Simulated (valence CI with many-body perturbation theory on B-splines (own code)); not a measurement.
At⁵²⁺: calculated level list

Method: configuration interaction combined with many-body perturbation theory (CI+MBPT): five valence electrons over a frozen Dirac-Fock core [Ar] 3d10, radial functions for each j: 11 s, 11 p, 10 d, 8 f, 5 g, 2 h, with the one-electron correlation potential Σ1 (screened to all orders), the two-electron term Σ2, the three-electron term Σ3, Breit, model QED; selected single and double excitations, second order for the rest, scaled by the run's own slope (own B-spline code, finite nucleus).

No measured spectrum was set against this ion. As an estimate, large intervals hold to a few tenths of a per cent, small ones and those within an open d or f shell to about a per cent. Among the levels kept, up to 2100 cm⁻¹ of a level comes from second order outside the variational space, and about a tenth of that is noise between levels of different J, which matters for small intervals.

Levels 46 to 90 of 167, with energies above the lowest level, (4s^2 4p1/2^2 4p3/2) J=3/2. "Leading %" is the weight of the configuration and term that name the level; weights of strongly mixed levels are sums over their largest components and can fall short, so below about 35 % the name and the second component can differ from the true leading terms, or belong to a minority configuration. In the jj column 3d3/2^4 stands for four electrons in 3d with j = 3/2. Lifetimes count E1, E2, E3, M1 and M2 decay at the calculated energies, and are blank where another channel may lead or the interval is too uncertain; long ones can be off by a factor of two.

```csv
No.,Configuration,Term,J,E (eV),Leading %,Lifetime,g,Leading jj
46,4s4p³4d,²P°,3/2,588.45,27,669 fs,1.340,4s 4p1/2^2 4p3/2 4d5/2 (92 %)
47,4s4p³4d,²D°,5/2,591.36,30,562 fs,1.088,4s 4p1/2^2 4p3/2 4d5/2 (90 %)
48,4s²4p²4d,²D,3/2,603.50,31,253 fs,1.189,4s^2 4p3/2^2 4d3/2 (91 %)
49,4s²4p²4d,²D,5/2,604.44,25,316 fs,1.173,4s^2 4p3/2^2 4d3/2 (93 %)
50,4s²4p²4d,⁴P,1/2,605.00,45,272 fs,1.660,4s^2 4p3/2^2 4d3/2 (92 %)
51,4s²4p²4d,²F,7/2,606.01,46,357 fs,1.109,4s^2 4p3/2^2 4d3/2 (97 %)
52,4s²4p4d²,²P°,1/2,606.69,42,295 fs,0.642,4s^2 4p1/2 4d3/2^2 (94 %)
53,4s²4p4d²,²D°,3/2,611.98,38,156 fs,0.785,4s^2 4p1/2 4d3/2^2 (92 %)
54,4s²4p²4d,²D,3/2,616.68,70,333 fs,0.838,4s^2 4p3/2^2 4d3/2 (95 %)
55,4s²4p4d²,⁴G°,7/2,629.33,50,3.08 ps,1.015,4s^2 4p1/2 4d3/2 4d5/2 (89 %)
56,4s²4p²4d,²F,7/2,631.30,51,70.7 ps,1.237,4s^2 4p3/2^2 4d5/2 (98 %)
57,4s²4p4d²,²D°,5/2,631.40,23,1.94 ps,1.048,4s^2 4p1/2 4d3/2 4d5/2 (90 %)
58,4s²4p²4d,⁴F,9/2,632.51,62,8.43 ns,1.245,4s^2 4p3/2^2 4d5/2 (99 %)
59,4s²4p4d²,²H°,9/2,633.05,46,5.28 ps,1.005,4s^2 4p1/2 4d3/2 4d5/2 (82 %)
60,4s²4p4d²,⁴D°,3/2,634.78,40,1.61 ps,1.154,4s^2 4p1/2 4d3/2 4d5/2 (93 %)
61,4s²4p4d²,⁴P°,1/2,636.24,46,1.59 ps,1.808,4s^2 4p1/2 4d3/2 4d5/2 (95 %)
62,4s²4p²4d,²P,1/2,637.44,55,5.71 ps,1.234,4s^2 4p3/2^2 4d5/2 (94 %)
63,4s²4p²4d,²D,5/2,648.77,75,479 ps,1.203,4s^2 4p3/2^2 4d5/2 (99 %)
64,4s²4p²4f,⁴G°,7/2,650.95,25,409 fs,1.046,4s^2 4p1/2 4p3/2 4f5/2 (47 %)
65,4s²4p²4f,⁴G°,5/2,651.39,28,737 fs,1.007,4s^2 4p1/2 4p3/2 4f5/2 (67 %)
66,4s²4p²4f,²G°,7/2,652.22,45,901 fs,0.975,4s^2 4p1/2 4p3/2 4f5/2 (74 %)
67,4s²4p²4f,⁴G°,5/2,653.34,15,354 fs,0.996,4s^2 4p1/2 4d3/2 4d5/2 (48 %)
68,4s²4p²4f,⁴F°,3/2,654.39,63,1.78 ps,0.612,4s^2 4p1/2 4p3/2 4f5/2 (90 %)
69,4s²4p²4d,²P,3/2,658.42,43,866 fs,1.196,4s^2 4p3/2^2 4d5/2 (95 %)
70,4s²4p4d²,⁴D°,3/2,658.96,21,231 fs,1.243,4s^2 4p1/2 4d3/2 4d5/2 (80 %)
71,4s²4p²4f,⁴G°,9/2,661.51,43,1.97 ps,1.084,4s^2 4p1/2 4p3/2 4f5/2 (51 %)
72,4s²4p²4f,⁴D°,7/2,661.67,47,2.25 ps,1.211,4s^2 4p1/2 4p3/2 4f7/2 (71 %)
73,4s²4p²4f,²F°,5/2,662.64,40,668 fs,1.025,4s^2 4p1/2 4p3/2 4f5/2 (70 %)
74,4s²4p²4d,²D,5/2,663.30,52,623 fs,1.176,4s^2 4p3/2^2 4d5/2 (94 %)
75,4s²4p²4f,²D°,3/2,665.42,44,1.29 ps,1.009,4s^2 4p1/2 4p3/2 4f5/2 (86 %)
76,4s²4p²4f,²P°,1/2,667.09,59,2.65 ps,0.411,4s^2 4p1/2 4p3/2 4f5/2 (95 %)
77,4s²4p²4f,⁴F°,9/2,667.35,43,2.15 ps,1.215,4s^2 4p1/2 4p3/2 4f7/2 (80 %)
78,4s²4p²4f,²D°,5/2,669.00,39,2.68 ps,1.221,4s^2 4p1/2 4p3/2 4f7/2 (90 %)
79,4s²4p²4f,²F°,7/2,670.76,58,3.56 ps,1.116,4s^2 4p1/2 4p3/2 4f7/2 (88 %)
80,4s²4p²4f,²G°,9/2,671.57,25,2.24 ps,1.124,4s^2 4p1/2 4p3/2 4f7/2 (52 %)
81,4s²4p4d²,⁴D°,7/2,671.84,24,590 fs,1.186,4s^2 4p1/2 4p3/2 4f5/2 (39 %)
82,4s²4p²4f,²H°,11/2,672.31,61,3.18 ps,1.153,4s^2 4p1/2 4p3/2 4f7/2 (98 %)
83,4p⁵,²P°,3/2,675.35,78,412 fs,1.289,4p1/2^2 4p3/2^3 (78 %)
84,4s²4p²4f,²F°,5/2,677.94,31,2.00 ps,1.054,4s^2 4p1/2 4p3/2 4f7/2 (77 %)
85,4s²4p²4f,²P°,3/2,678.09,37,2.02 ps,1.213,4s^2 4p1/2 4p3/2 4f7/2 (70 %)
86,4s²4p4d²,²H°,9/2,694.31,23,882 fs,1.081,4s^2 4p1/2 4d5/2^2 (61 %)
87,4s²4p4d²,²F°,5/2,694.34,34,1.03 ps,1.042,4s^2 4p1/2 4d5/2^2 (76 %)
88,4s²4p4d²,²P°,3/2,694.71,19,902 fs,1.217,4s^2 4p1/2 4d5/2^2 (67 %)
89,4s²4p4d²,²F°,7/2,694.86,18,636 fs,1.160,4s^2 4p1/2 4d5/2^2 (52 %)
90,4s²4p4d²,²P°,1/2,701.35,62,1.03 ps,0.682,4s^2 4p1/2 4d5/2^2 (87 %)
```

Where two levels of one J and parity lie close, their mixing, g and order are uncertain.

Timing: the calculation behind this took 4.1 min (wall time) on one thread of Intel Xeon 6975P-C (Granite Rapids). The host was shared with other jobs, which can slow a run.
